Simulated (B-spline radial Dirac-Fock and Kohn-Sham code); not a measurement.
Ionisation of each subshell: Po⁶²⁺

System: polonium as Po⁶²⁺, [Ar] 3d4; nuclear rms radius 5.5628 fm (A = 209).

Calculated with a radial atomic solver, using Dirac-Fock ΔSCF + Breit + QED. The model has no electron correlation. Energies are counted from the vacuum level.

All terms are in eV, carry their sign (relaxation lowers the binding energy) and add up to the binding energy; ⟨r⟩ is the mean radius of the orbital in the initial state.

```csv
subshell,−ε (Koopmans),relaxation,Gaunt,retardation,self-energy,vacuum polarisation,binding energy,⟨r⟩ (bohr)
K (1s),98252.8,-44.65,-388.67,36.78,-238.72,52.60,97670.1,0.016
L1 (2s),21457.6,-12.89,-45.88,3.35,-37.40,7.81,21372.6,0.064
L2 (2p1/2),20798.7,-16.50,-75.41,7.03,-2.00,0.65,20712.5,0.053
L3 (2p3/2),18309.0,-13.38,-49.41,10.81,-3.41,-0.23,18253.4,0.062
M1 (3s),8132.0,-1.81,-10.82,0.99,-9.68,1.98,8112.6,0.161
M2 (3p1/2),7854.2,-2.28,-17.70,1.75,-0.87,0.20,7835.3,0.151
M3 (3p3/2),7226.2,-1.76,-11.73,2.87,-1.10,-0.06,7214.4,0.165
"M4,5 (3d)",6784.4,-2.46,-6.61,1.16,0.25,-0.07,6776.7,0.146
```

For the deepest level, K (1s), the Breit terms make up -0.360 % of the binding energy, QED -0.191 % and orbital relaxation -0.046 %.

Spin-orbit splittings: 2p 2459.1 eV, 3p 620.9 eV.

Going to the tabulated ground configuration of the next ion removes an electron from M4,5 (3d), computed at 6776.7 eV. NIST lists 6856 ± 15 eV as the ionisation energy of this species (theoretical), +79.33 eV from the computed value. Where a p, d or f shell is open in either ion the computed value averages over both j values and all terms, while the table refers to the lowest levels; that difference holds spin-orbit splitting (largest in heavy or highly charged ions), term energies where several electrons share open shells, and correlation, and it can reach 10 % or more.
